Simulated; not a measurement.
Consider the cleavage of the Si–Ga bond: `[CH3][GaH][SiH2]S` + `O[SiH2]O` → `O[SiH2]O[SiH2]S` + `[CH3][GaH2]`.

Calculated with an electronic-structure code (gas phase, PBE0-D4/def2-TZVP geometries, no zero-point term in ΔE). CCSD(T)/CBS is the MP2 limit (def2-TZVPP, def2-QZVPP) plus CCSD(T) − MP2 in def2-TZVPP, frozen cores. DFT in def2-TZVPP. B3LYP here is the variant with VWN-RPA as its local correlation; programs differ in this. For Ga outer-core shells are correlated without core-valence functions, which leaves a few kJ/mol of doubt a bond. Scalar relativity is left out up to krypton. Each species was taken in one conformer, which may not be the lowest. Close contacts that the SMILES don't draw, and that count in the energies: S···Ga 2.84 Å in `[CH3][GaH][SiH2]S`.

```
             level  ΔE (kcal/mol)  difference from CCSD(T)/CBS
           PBE0-D4          -20.8                          3.4
          B3LYP-D4          -25.2                         -1.0
           ωB97X-V          -25.9                         -1.7
            B2PLYP          -25.6                         -1.4
               PBE          -17.7                          6.5
              PBE0          -20.6                          3.6
             B3LYP          -24.9                         -0.7
     HF/def2-TZVPP          -34.2                        -10.0
    MP2/def2-TZVPP          -25.1                         -0.9
CCSD(T)/def2-TZVPP          -24.3                         -0.1
     HF/def2-QZVPP          -35.1                        -10.9
    MP2/def2-QZVPP          -25.4                         -1.2
SCS-MP2/def2-QZVPP          -27.3                         -3.1
      HF/CBS(def2)          -35.2                        -11.0
     MP2/CBS(def2)          -25.0                         -0.8
    CCSD/CBS(def2)          -25.7                         -1.5
       CCSD(T)/CBS          -24.2                            0
```

Largest T1 diagnostic among the species: 0.013.

In def2-TZVPP, CCSD(T) changes the Hartree–Fock value by +9.9 kcal/mol (the triples alone add +1.5 kcal/mol) and MP2 changes it by +9.1 kcal/mol. From PBE to PBE0 (25 % exact exchange), in def2-TZVPP and without D4, ΔE moves by −2.9 kcal/mol.

CCSD(T)/CBS has its own doubt, a few kJ/mol and more with outer-core shells, so smaller differences from it don't rank the levels.

Wall times of runs on species here (7 to 11 atoms): PBE0-D4/def2-TZVPP single point (4 runs), 0.9 to 3.4 s each; B3LYP-D4/def2-TZVPP single point (4 runs), 1.3 to 5.5 s each; wB97X-V/def2-TZVPP single point (4 runs), 2.7 to 9.5 s each; PBE0-D4/def2-TZVP relaxation (4 runs), 6 to 48 s each; PBE0-D4/def2-TZVP vibrational analysis (3 runs), 27 s to 5.7 min each; CCSD(T)/def2-TZVPP single point (4 runs), 11 s to 2.3 min each. They ran on 2 to 4 threads of various Arm Neoverse and Intel Xeon processors (where recorded). Some hosts were shared, and the program was a development build.
